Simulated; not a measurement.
Species: Fr. Configuration: [Rn] 7s1 (the NIST ground configuration).

All-electron calculation, scalar-relativistic Kohn-Sham, PBEsol, spin-unpolarised, spherical densities, point nucleus. Program: a radial shooting solver on a logarithmic mesh with Libxc functionals.

Energy parts (hartree):
total: -24252.4207
kinetic: 27943.9072
electron-nucleus: -60949.3000
Hartree: 9174.6914
exchange-correlation: -421.7193

Orbitals (lengths in bohr, moments of r in powers of bohr; <r^-3> diverges for s and p1/2; r(90%) holds 90 % of the orbital's charge):
orbital  occ.  eigenvalue (hartree)   <1/r>  r(90%)      <r^2>  <r^-3>
1s          2             -3725.893   111.6  0.0272  0.0003052       -
2s          2             -681.6132   26.25  0.0969   0.004596       -
2p          6             -575.9713   22.50  0.0935   0.004006   37600
3s          2             -168.1271   9.706   0.236    0.02947       -
3p          6             -138.3701   8.637   0.245    0.03104    8923
3d         10             -110.3793   8.064   0.230    0.02576    1039
4s          2             -40.66251   4.211   0.501     0.1383       -
4p          6             -30.92703   3.746   0.542     0.1598    2272
4d         10             -20.40250   3.380   0.581     0.1765   237.7
4f         14              -8.97504   3.019   0.622     0.1864   51.10
5s          2              -8.15063   1.843    1.06     0.6281       -
5p          6              -5.27367   1.589    1.21     0.8071   486.5
5d         10              -2.11731   1.272    1.52      1.222   38.34
6s          2              -1.04857  0.7385    2.53      3.477       -
6p          6              -0.44997  0.5668    3.31      5.790   60.78
7s          1              -0.07975  0.2269    8.16      34.32       -

The highest occupied level is 7s at -2.170 eV. Summed over all electrons, <r^2> = 100.5 bohr^2, which gives a Langevin (diamagnetic) susceptibility term of -79.6 x 10^-6 cm^3/mol.

Time and hardware: the calculation behind this needed 0.23 s of wall time on one thread (processor not recorded).
